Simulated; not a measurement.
# Which is lower?

The two ends of one reaction step of C4H9AlCl2O, closed shell (PBE0-D4/def2-TZVP).

A:

```
atom    x (Å)    y (Å)    z (Å)
 Al1  -1.8775   0.0784  -0.5281
  C2  -1.5799  -1.7670  -1.0777
 Cl3  -1.4733   1.5868  -2.0029
 Cl4  -3.6067   0.4837   0.6310
  O5  -0.4926   0.4701   0.7433
  C6   0.7331   0.5598   0.6815
  C7   1.4692   0.2933  -0.5789
  C8   1.4861   0.9496   1.8976
  H9  -1.4345  -2.4310  -0.2198
 H10  -0.7261  -1.8866  -1.7513
 H11  -2.4586  -2.1351  -1.6161
 H12   1.2617  -0.7327  -0.8963
 H13   1.0612   0.9416  -1.3616
 H14   2.5419   0.4402  -0.4735
 H15   2.2366   0.1851   2.1203
 H16   0.8200   1.0933   2.7448
 H17   2.0396   1.8706   1.6878
```

B:

```xyz
17
angstrom
Al -2.2485 1.0830 -0.6086
C -0.0332 -1.5220 -0.1645
Cl -2.4256 0.5698 -2.6205
Cl -3.7613 2.1998 0.2661
O -0.9498 0.6376 0.3264
C 0.2707 -0.0830 0.2262
C 1.1556 0.5816 -0.8182
C 0.9249 -0.0269 1.5972
H -0.7007 -1.9794 0.5694
H 0.8829 -2.1151 -0.2099
H -0.5113 -1.5621 -1.1468
H 0.6812 0.5491 -1.8025
H 1.3370 1.6250 -0.5504
H 2.1204 0.0746 -0.8907
H 1.8756 -0.5647 1.5965
H 0.2707 -0.4772 2.3463
H 1.1115 1.0098 1.8842
```

Computed with an electronic-structure code (basis: def2-TZVPP); correlated methods freeze the cores. B3LYP uses VWN-RPA correlation.

Task: Which structure is lower at CCSD(T), and by how much? (An estimate is asked for; the value comes from the calculation.)

Result: The calculation gives: B, by 12.36 kcal/mol (electronic energy, against the other). By their contacts, A is C₄H₉AlCl₂O ([CH3][C]([CH3])[O][Al]([CH3])([Cl])[Cl]) and B is C₄H₉AlCl₂O ([CH3][C]([CH3])([CH3])[O][Al]([Cl])[Cl]).

All methods give the same order:

```
      method  E(B) − E(A) (kcal/mol)
       SPW92                  -11.89
      PBE-D4                   -7.51
     BLYP-D4                   -6.33
   r2SCAN-D4                   -8.53
      B97M-V                   -8.43
     PBE0-D4                   -9.57
    B3LYP-D4                   -8.00
  r2SCAN0-D4                  -10.17
    BHLYP-D4                   -9.64
CAM-B3LYP-D4                   -9.83
     wB97X-V                  -10.47
     wB97M-V                   -9.63
      B2PLYP                   -9.95
    PBE-QIDH                  -12.49
  RPA on PBE                  -13.19
          HF                   -7.26
         MP2                  -14.73
        CCSD                  -12.61
     CCSD(T)                  -12.36
```

No T1 diagnostic of these runs exceeds 0.013.

Labels in which every atom is bracketed show which atoms are joined, not bond orders.

For scale, one of the runs: CCSD(T)/def2-TZVPP, 407 basis functions, launched by `dft run in.yaml --threads 4 --pin off --events-out ev --progress --plain --max-ram 63488MiB --backend cuda --devices 0, --max-vram 37GiB`. The run took 33 s on 4 CPU threads of an AMD EPYC 7R13 and a share of one NVIDIA H100 (shared host), with 0.96 GiB of host memory at its peak.
